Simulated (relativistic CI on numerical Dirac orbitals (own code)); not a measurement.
# Electric-dipole lines of Rn76+

Computed by Dirac-Coulomb-Breit CI, orbitals from a KLI potential per configuration, model QED (radiative potential, 1s self-energy scaled to tabulated hydrogen-like ionisation energies), unscaled Slater integrals (own radial code, finite nucleus).

Configurations in the expansion (outside the closed core 1s2): 2s2 2p6, 2s2 2p5 3s, 2s2 2p5 3p, 2s2 2p5 3d, 2s 2p6 3s, 2s 2p6 3p, 2s 2p6 3d, 2s2 2p5 4s, 2s2 2p5 4p, 2s2 2p5 4d, 2s2 2p5 4f, 2s2 2p4 3s2, 2s2 2p4 3s 3p, 2s2 2p5 5s, 2s2 2p4 3s 3d, 2s2 2p5 5p, 2s2 2p4 3p2, 2s2 2p5 5d, 2s2 2p5 5f, 2s 2p6 4s, 2s2 2p5 5g, 2s 2p6 4p, 2s2 2p4 3p 3d, 2s 2p6 4d, 2s 2p6 4f, 2s 2p5 3s2, 2s2 2p4 3d2, 2s 2p5 3s 3p, 2s 2p5 3s 3d, 2s 2p5 3p2, 2s 2p6 5s, 2s 2p5 3p 3d, 2s 2p6 5p, 2s 2p6 5d, 2s 2p6 5f, 2s 2p6 5g. Levels of other configurations are missing.

```
λ vac (Å)                  Lower                   Upper   A (s⁻¹)  E lower (eV)  E upper (eV)
   0.7452       2s2 2p6 1S_0 [1]   2s2 2p5 4d 1P°_1 [53]  1.91e+15           0.0       16637.3
   0.8113       2s2 2p6 1S_0 [1]   2s2 2p5 3d 3D°_1 [29]  3.26e+15           0.0       15282.2
   0.9789       2s2 2p6 1S_0 [1]   2s2 2p5 3d 1P°_1 [17]  5.27e+15           0.0       12666.0
   2.1002  2s2 2p5 3d 3F°_4 [14]    2s2 2p5 5f 3G_5 [82]  1.69e+14       12610.9       18514.4
   2.4377    2s2 2p5 3p 3D_2 [5]   2s2 2p5 4d 3F°_3 [47]  1.84e+14       11457.7       16543.9
   2.8291    2s2 2p5 3p 1P_1 [7]   2s2 2p5 4d 1D°_2 [51]  1.56e+14       12238.6       16621.0
   2.8293   2s2 2p5 3p 3D_2 [26]  2s2 2p5 4d 3F°_3 [103]  2.45e+14       15056.1       19438.2
   2.8308    2s2 2p5 3p 3D_3 [6]   2s2 2p5 4d 3F°_4 [50]  2.46e+14       12237.7       16617.5
   2.8364    2s2 2p5 3p 3P_2 [8]   2s2 2p5 4d 3D°_3 [52]  1.96e+14       12254.2       16625.3
   2.9320  2s2 2p5 3d 3P°_0 [10]    2s2 2p5 4f 3D_1 [55]  2.47e+14       12430.9       16659.5
   2.9359  2s2 2p5 3d 3F°_2 [28]   2s2 2p5 4f 3G_3 [104]  4.82e+14       15255.3       19478.3
   2.9385  2s2 2p5 3d 3P°_1 [12]    2s2 2p5 4f 3F_2 [56]  2.96e+14       12442.8       16662.1
   2.9393    2s 2p6 3d 3D_1 [34]   2s 2p6 4f 3F°_2 [119]  4.27e+14       15873.9       20092.2
   2.9396  2s2 2p5 3d 3F°_3 [11]    2s2 2p5 4f 3G_4 [54]  4.81e+14       12441.2       16659.0
   2.9434    2s 2p6 3d 3D_2 [35]   2s 2p6 4f 3F°_3 [118]  4.74e+14       15879.3       20091.6
   2.9446  2s2 2p5 3d 3D°_2 [13]    2s2 2p5 4f 3F_3 [57]  3.82e+14       12452.5       16663.1
   2.9453  2s2 2p5 3d 3D°_2 [13]    2s2 2p5 4f 3F_2 [56]  1.75e+14       12452.5       16662.1
   2.9540  2s2 2p5 3d 3D°_1 [29]   2s2 2p5 4f 3F_2 [105]  4.31e+14       15282.2       19479.4
   3.0375  2s2 2p5 3d 3F°_4 [14]    2s2 2p5 4f 3G_5 [58]  4.95e+14       12610.9       16692.7
   3.0395  2s2 2p5 3d 3P°_2 [30]   2s2 2p5 4f 3D_3 [108]  4.72e+14       15433.6       19512.8
   3.0403    2s 2p6 3d 3D_3 [36]   2s 2p6 4f 3F°_4 [120]  4.92e+14       16047.2       20125.2
   3.0419  2s2 2p5 3d 1D°_2 [15]    2s2 2p5 4f 1F_3 [60]  4.09e+14       12620.4       16696.2
   3.0422  2s2 2p5 3d 3F°_3 [31]   2s2 2p5 4f 3G_4 [107]  4.94e+14       15437.1       19512.6
   3.0502  2s2 2p5 3d 3D°_3 [16]    2s2 2p5 4f 3F_4 [61]  4.39e+14       12632.3       16697.1
   3.0524    2s 2p6 3d 1D_2 [37]   2s 2p6 4f 1F°_3 [121]  4.62e+14       16064.9       20126.7
   3.0771  2s2 2p5 3d 1P°_1 [17]    2s2 2p5 4f 1D_2 [59]  4.00e+14       12666.0       16695.3
   3.6065    2s2 2p5 3p 3D_3 [6]    2s 2p6 3p 3P°_2 [32]  7.16e+13       12237.7       15675.5
   6.3475  2s2 2p5 4d 3F°_3 [47]    2s2 2p5 5f 3G_4 [79]  8.54e+13       16543.9       18497.2
   6.5359  2s2 2p5 4d 3F°_4 [50]    2s2 2p5 5f 3G_5 [82]  9.06e+13       16617.5       18514.4
   6.5425  2s2 2p5 4d 1D°_2 [51]    2s2 2p5 5f 1F_3 [84]  7.41e+13       16621.0       18516.0
   6.5552  2s2 2p5 4d 3D°_3 [52]    2s2 2p5 5f 3F_4 [85]  8.08e+13       16625.3       18516.7
   6.6704   2s2 2p5 4f 3G_4 [54]   2s2 2p5 5g 3H°_5 [86]  1.47e+14       16659.0       18517.7
   6.6717   2s2 2p5 4f 3D_1 [55]   2s2 2p5 5g 3F°_2 [87]  1.17e+14       16659.5       18517.9
   6.6731  2s2 2p5 4f 3G_3 [104]  2s2 2p5 5g 3H°_4 [136]  1.47e+14       19478.3       21336.3
   6.6764  2s2 2p5 4f 3F_2 [105]  2s2 2p5 5g 3G°_3 [137]  1.40e+14       19479.4       21336.4
   6.6783   2s2 2p5 4f 3F_2 [56]   2s2 2p5 5g 3G°_3 [88]  1.19e+14       16662.1       18518.6
   6.6811   2s2 2p5 4f 3F_3 [57]   2s2 2p5 5g 3G°_4 [89]  1.31e+14       16663.1       18518.9
   6.7553   2s2 2p5 4f 3G_5 [58]   2s2 2p5 5g 3H°_6 [90]  1.50e+14       16692.7       18528.1
   6.7601  2s2 2p5 4f 3G_4 [107]  2s2 2p5 5g 3H°_5 [138]  1.50e+14       19512.6       21346.7
   6.7603  2s2 2p5 4f 3D_3 [108]  2s2 2p5 5g 3F°_4 [139]  1.46e+14       19512.8       21346.8
   6.7644   2s2 2p5 4f 1D_2 [59]   2s2 2p5 5g 1F°_3 [91]  1.34e+14       16695.3       18528.2
   6.7648   2s2 2p5 4f 1F_3 [60]   2s2 2p5 5g 1G°_4 [92]  1.33e+14       16696.2       18529.0
   6.7674   2s2 2p5 4f 3F_4 [61]   2s2 2p5 5g 3G°_5 [93]  1.39e+14       16697.1       18529.2
   12.606    2s2 2p5 3p 3D_2 [5]   2s2 2p5 3d 3F°_3 [11]  5.19e+12       11457.7       12441.2
   12.755   2s2 2p5 3s 3P°_2 [2]     2s2 2p5 3p 3D_3 [6]  7.15e+12       11265.7       12237.7
```

Terms are leading LS components. Brackets give the number of a level in order of energy, since labels repeat. The list gives strong lines, with weight on those to low levels, without lines whose two gauges differ by over a factor of 2.5, among the lowest 143 of 838 levels, so that lines to higher ones, which can be the strongest, are missing. Levels whose partners in the same complex of configurations lie outside the list can be far off, and so can their lines. Rates are taken at the computed energies, electric ones in the length gauge.

At this charge energies of transitions that change n are usually good to better than 1 %, and those within a shell (Δn = 0) to a few per cent.

From the table, what is the radiative lifetime of 2s2 2p5 5f 3G_5?

The listed rates from this level add up to about 2.60e+14 s⁻¹, 100 % of its decay; with all channels τ = 3.84e-15 s.

LS names give the leading component of a level, which can be under half, so a name can repeat, a term be missing and a line seem to break the LS rules.

The run behind this took 1.7 s on one thread (processor not recorded).
